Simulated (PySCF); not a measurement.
The same groups moved round the core (azulene hydroxy+boryl). Isolated molecules, 0 K electronic values unless said otherwise. One relaxed conformer stands for each flexible species; it need not be the lowest. Strings in code marks are SMILES.

The brightest of the four lowest singlets (TDA) from two functionals at the same geometries (PBE0-D3(BJ)/def2-SVP), both in PySCF: PBE-D3(BJ)/def2-TZVP and ωB97X-D3(BJ)/def2-TZVP. Excitations are Tamm–Dancoff values on a coarser integration grid. The basis has no diffuse functions, so Rydberg states are missing or too high.

```json
[
 {"species": "`c12c(c(O)cc-2ccccc1)B`", "PBE-D3(BJ)/def2-TZVP (eV)": "4.51", "ωB97X-D3(BJ)/def2-TZVP (eV)": "4.74"},
 {"species": "`Bc1cc(O)cc2cccc-2c1`", "PBE-D3(BJ)/def2-TZVP (eV)": "3.00", "ωB97X-D3(BJ)/def2-TZVP (eV)": "5.31"},
 {"species": "`c1ccc2c(B)cc(O)ccc1-2`", "PBE-D3(BJ)/def2-TZVP (eV)": "3.61", "ωB97X-D3(BJ)/def2-TZVP (eV)": "4.84"},
 {"species": "`Oc1ccc2-c(cc1)cc(B)c2`", "PBE-D3(BJ)/def2-TZVP (eV)": "3.38", "ωB97X-D3(BJ)/def2-TZVP (eV)": "5.24"},
 {"species": "`Bc1cc2cccc-2ccc1O`", "PBE-D3(BJ)/def2-TZVP (eV)": "4.33", "ωB97X-D3(BJ)/def2-TZVP (eV)": "5.18"},
 {"species": "`c1c2-c(c(ccc1O)B)ccc2`", "PBE-D3(BJ)/def2-TZVP (eV)": "3.64", "ωB97X-D3(BJ)/def2-TZVP (eV)": "4.88"},
 {"species": "`Bc1ccc2cc(O)cc-2cc1`", "PBE-D3(BJ)/def2-TZVP (eV)": "3.20", "ωB97X-D3(BJ)/def2-TZVP (eV)": "5.41"},
 {"species": "`Oc1cccc2c(ccc-2c1)B`", "PBE-D3(BJ)/def2-TZVP (eV)": "3.37", "ωB97X-D3(BJ)/def2-TZVP (eV)": "4.79"},
 {"species": "`Bc1ccc2ccc(O)ccc1-2`", "PBE-D3(BJ)/def2-TZVP (eV)": "3.83", "ωB97X-D3(BJ)/def2-TZVP (eV)": "4.81"},
 {"species": "`Bc1ccc2cccc-2cc1O`", "PBE-D3(BJ)/def2-TZVP (eV)": "3.88", "ωB97X-D3(BJ)/def2-TZVP (eV)": "4.89"}
]
```

Over these rows, drawn at random from the members with no instability flagged (it was tested for open shells, ions and some series alone), PBE minus ωB97X-D3(BJ): mean -1.33 eV, from -2.31 eV to -0.23 eV.
